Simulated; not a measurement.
`B[SiH](F)F` + `ClC(Cl)I` → `F[SiH](F)Cl` + `BC(Cl)I`  (formal exchange of groups at the Si–B bond)

Calculated with an electronic-structure code (gas phase, PBE0-D4/def2-TZVP geometries, no zero-point term in ΔE). CCSD(T)/CBS adds triple-zeta CCSD(T) − MP2 to the extrapolated MP2 energy (def2 sets, frozen cores). Functionals use def2-TZVPP. HSE06 is defined as in plane-wave codes. Elements past krypton have def2 core potentials. For I outer-core shells are correlated without core-valence functions, which leaves a few kJ/mol of doubt a bond. Close contacts that the SMILES don't draw, and that count in the energies: I···B 2.47 Å in `BC(Cl)I`.

`B[SiH](F)F`:

Z-matrix (Å, degrees):
```
Si
F 1 1.594
F 1 1.594 2 106.1
B 1 2.012 2 111.5 3 121.5
H 1 1.486 2 107.5 3 -114.7
H 4 1.194 1 120.9 2 -150.9
H 4 1.194 1 120.9 2 32.7
```

`ClC(Cl)I`:

Cartesian coordinates in Å:
```
Cl 1.702 -0.037 0.457
C 0.052 0.010 -0.134
Cl -0.538 -1.593 -0.531
I -1.252 1.012 1.245
H 0.035 0.608 -1.037
```

`F[SiH](F)Cl`:

Cartesian coordinates in Å:
```
F -0.647 -0.777 -1.228
Si 0.080 -0.044 -0.037
F 0.258 -1.089 1.130
Cl -1.083 1.473 0.611
H 1.392 0.437 -0.476
```

`BC(Cl)I`:

Z-matrix (Å, degrees):
```
B
I 1 2.470
C 1 1.546 2 62.8
H 1 1.194 2 104.0 3 114.0
H 1 1.191 2 107.2 3 -114.4
Cl 3 1.731 1 121.9 2 -111.2
H 3 1.085 1 121.9 2 98.6
```

```csv
level,ΔE (kcal/mol)
BLYP-D4,-59.7
r2SCAN-D4,-64.8
PBE0-D4,-62.6
HSE06-D4,-62.7
r2SCAN,-64.8
MP2/def2-SVP,-63.0
HF/def2-TZVPP,-58.4
SCS-MP2/def2-TZVPP,-61.9
```

(1) What does CCSD(T)/CBS give? (Best estimate.)

Largest T1 diagnostic among the species: 0.012.

Results:

(1) Computed: -61.9 kcal/mol. The listed levels differ from it by 2.2, -2.9, -0.7, -0.8, -2.9, -1.1, 3.5, 0.0 kcal/mol.

In def2-TZVPP, CCSD(T) changes the Hartree–Fock value by −4.0 kcal/mol (the triples alone add −1.1 kcal/mol) and MP2 changes it by −6.8 kcal/mol. Leaving LDA and LC-ωPBE aside and taking each functional with its dispersion term where it has one, the values, not all of them listed here, spread over 5.7 kcal/mol, from r2SCAN0-D4 to ωB97X-V. LDA lies −3.7 kcal/mol from PBE without D4. At CCSD(T), def2-SVP lies +1.3 kcal/mol from the extrapolated value and def2-TZVPP −0.4 kcal/mol.

CCSD(T)/CBS has its own doubt, a few kJ/mol and more with outer-core shells, so smaller differences from it don't rank the levels.

Wall-clock times of runs on species here (5 to 7 atoms): CCSD(T)/def2-SVP single point (4 runs), 1.6 to 5.5 s each; LC-wPBE/def2-TZVPP single point (2 runs), 2.1 to 3.5 s each; HSE06-D4/def2-TZVPP single point (2 runs), 3.3 to 3.8 s each; r2SCAN0-D4/def2-TZVPP single point (4 runs), 4 to 7 s each; PBE0-D4/def2-TZVP relaxation (4 runs), 25 to 40 s each; PBE0-D4/def2-TZVP vibrational analysis (4 runs), 50 s to 2.5 min each. They ran on 2 threads of Arm Neoverse V1 (where recorded). Some hosts were shared, so the times are rough. The program was a development build.
